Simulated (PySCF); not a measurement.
Spinor energies of At⁶⁴⁺ (astatine, charge +64)

Start: [Ar] 3d3; 3d3/2 filled at m_j = -1/2, +1/2, +3/2. Calculated with PySCF 2.14 in an uncontracted even-tempered set (15 s from 21 bohr⁻², ratio 2.8; 13 p from 28 bohr⁻², ratio 2.8; 8 d from 28 bohr⁻², ratio 2.8; 3 f from 88 bohr⁻², ratio 3): generalised Hartree-Fock with the X2C-1e Hamiltonian and a Gaussian nucleus; one run each with spin-orbit coupling (SO) switched off, then screened by Boettger's factors.

```csv
spinor shell,electrons,"ε, spin-free (eV)","ε, screened SO (eV)",weight of nominal j (screened SO),"rms radius, screened SO (bohr)"
1s1/2,2,-101130.0,-101074.7,1.000,0.0172
2s1/2,2,-22321.9,-22300.7,1.000,0.0690
2p1/2,2,-19727.8,-21649.0,1.000,0.0581
2p3/2,4,-19727.8,-18992.0,1.000,0.0665
3s1/2,2,-8533.4,-8526.6,1.000,0.170
3p1/2,2,-7766.6,-8271.3,1.000,0.161
3p3/2,4,-7766.6,-7567.9,1.000,0.177
3d3/2,3,-7171.4,-7242.6,0.999,0.150
```

```
   quantity     spin-free   screened SO
E (hartree)  -18512.06870  -18567.62629
        M_J           3/2           3/2
       ⟨J²⟩         6.750         3.755
       ⟨L²⟩        12.000         7.531
       ⟨S²⟩         3.750         2.099
```

Each row is a mean over spinors that exchange with the open shell spreads, by up to 30.320 eV (3p1/2).

Breit and QED terms are absent; they matter most for the inner s and p1/2 levels.

Densities and radii are taken from the X2C orbitals without a picture-change correction, which distorts them close to the nucleus.

Without spin-orbit coupling the j labels of p, d and f shells carry no meaning; the spin-free column gives the mean over the occupied spinors of each nl shell, and its ⟨J²⟩ belongs to a mixture of degenerate components.

Of two timed runs behind this, the shorter took 5.8 s of wall time and the longer 16 s, on one thread of Arm Neoverse V1. The hosts were shared with other jobs. Work shared with other runs, such as the integrals, isn't counted.
